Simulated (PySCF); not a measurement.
Isomers of C3H16Si4. Level of theory: PBE0-D3(BJ)/def2-SVP geometry optimisation, gas phase in PySCF. One conformer each; no zero-point energy, no entropy. No frequencies were run at this level. Point groups hold within 0.08 Å.

Task: Rank from lowest to highest electronic energy at this level (kJ/mol).
A. `[CH3:1][CH2:2][CH2:3][SiH2:4][SiH:5]([SiH3:6])[SiH3:7]` with C1–C2–C3–Si4 179°, C2–C3–Si4–Si5 -179°, C3–Si4–Si5–Si6 61°
B. `[CH3:1][CH2:2][CH2:3][SiH2:4][SiH2:5][SiH2:6][SiH3:7]` with C1–C2–C3–Si4 -179°, C2–C3–Si4–Si5 180°, C3–Si4–Si5–Si6 177°, Si4–Si5–Si6–Si7 57°
C. `[CH3:1][CH2:2][SiH2:3][Si@@H:4]([SiH3:5])[SiH2:6][CH3:7]` with C1–C2–Si3–Si4 180°, C2–Si3–Si4–Si5 -41°, Si3–Si4–Si6–C7 -52°
D. `[CH3:1][SiH2:2][C@H:3]([SiH3:4])[SiH2:5][CH2:6][SiH3:7]` with C1–Si2–C3–Si4 65°, Si2–C3–Si5–C6 -56°, C3–Si5–C6–Si7 -56°

Result: D (0.0), C (14.1), A (48.9), B (56.3).

As drawn, the highest has an Si–Si bond, which the lowest lacks. Neighbours about 10 kJ/mol apart or less (CCC[SiH2][SiH]([SiH3])[SiH3] and CCC[SiH2][SiH2][SiH2][SiH3]) can change places with a better method, another conformer or zero-point energy.

| SMILES | E (Eh) | E rel (kJ/mol) | dipole (D) | point group | A, B, C (MHz) |
| --- | --- | --- | --- | --- | --- |
| C[SiH2][C@H]([SiH3])[SiH2]C[SiH3] | -1280.86586 | 0.0 | 0.99 | C1 | 1469, 684.1, 583.3 |
| CC[SiH2][Si@@H]([SiH3])[SiH2]C | -1280.86050 | 14.1 | 1.41 | C1 | 1159, 723.4, 588.6 |
| CCC[SiH2][SiH]([SiH3])[SiH3] | -1280.84723 | 48.9 | 1.14 | C1 | 1784, 470.1, 392.0 |
| CCC[SiH2][SiH2][SiH2][SiH3] | -1280.84442 | 56.3 | 1.19 | C1 | 2467, 373.6, 340.3 |

Task: How do the relative energies change in single points at KT3/pcSseg-1 (no added dispersion term) on the same geometries?

Result: 
```csv
SMILES,PBE0-D3(BJ)/def2-SVP (kJ/mol),KT3/pcSseg-1 (kJ/mol),shift
C[SiH2][C@H]([SiH3])[SiH2]C[SiH3],0.0,0.0,0.0
CC[SiH2][Si@@H]([SiH3])[SiH2]C,14.1,2.6,-11.5
CCC[SiH2][SiH]([SiH3])[SiH3],48.9,31.9,-17.0
CCC[SiH2][SiH2][SiH2][SiH3],56.3,38.1,-18.2
```

Each column counts from its own lowest isomer. The order is unchanged; the largest shift is 18.2 kJ/mol.

Task: As an exercise, what shares would exp(−E/RT) give at 500 K from these electronic energies alone (no entropy, no degeneracies)?

Result: RT = 4.157 kJ/mol: C[SiH2][C@H]([SiH3])[SiH2]C[SiH3] 96.7 %, CC[SiH2][Si@@H]([SiH3])[SiH2]C 3.3 %, CCC[SiH2][SiH]([SiH3])[SiH3] under 0.1 %, CCC[SiH2][SiH2][SiH2][SiH3] under 0.1 %.

Wall-clock times with 23 atoms in the input: KT3/pcSseg-1 NMR shielding (4 runs), 95 s to 1.7 min each; PBE0-D3(BJ)/def2-SVP geometry optimisation (4 runs), 2.9 to 5.1 min each. They ran on one thread of Arm Neoverse N1. Each time covers all that its run computed. The hosts were shared with other jobs.
